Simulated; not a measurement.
Results of a calculation; reference values are marked as such.
Species: Po. Configuration: [Hg] 6p(up 2.25, down 1.75) (fractional occupations, a model configuration). Code: a radial shooting solver on a logarithmic mesh with Libxc functionals. Model: non-relativistic Kohn-Sham, PBE, spin-polarised, spherical densities, point nucleus; relativity is left out, which matters for an element this heavy.

Unscreened Slater integrals over Kohn-Sham orbitals (eV). They are taken over the spin-up orbitals.

F0(6p,6p): 8.5762
F2(6p,6p): 4.5915
F0(6p,6s): 9.3914
G1(6p,6s): 6.1546
F0(6p,5d): 10.784
F2(6p,5d): 3.0018
G1(6p,5d): 0.90346
G3(6p,5d): 0.82016
F0(6s,6s): 10.545
F0(6s,5d): 12.848
G2(6s,5d): 1.6474
F0(5d,5d): 21.226
F2(5d,5d): 11.185
F4(5d,5d): 7.5240

Derived for the open shells (J is the average intra-shell exchange parameter used in DFT+U). 6p: J = F2/5 = 0.9183 eV.

Time and hardware: the run behind this took 0.24 s of wall time on one thread (processor not recorded).
